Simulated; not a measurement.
Harmonic frequencies (cm⁻¹) at PBE0-D4/def2-TZVP from the program: 76, 95, 101, 246, 345, 509, 530, 719, 728, 848, 942, 955, 959, 967, 1403, 2250, 2259, 2271.

Each molecule was computed in one conformer, which needn't be the lowest.

**Question.** Which molecule is it?
A. `CB[Si](F)(F)F`
B. `NBN`
C. `FB(F)[Si](F)(F)F`
D. `[SiH3]OB(Cl)Cl`

**Answer.** D.

Wall-clock times of runs on species here: PBE0-D4/def2-TZVP vibrational analysis (4 runs), 59 s to 2.2 min each. They ran on 2 to 4 threads of Arm Neoverse V2 or Intel Xeon 6975P-C (where recorded). Some shared hosts; development build.
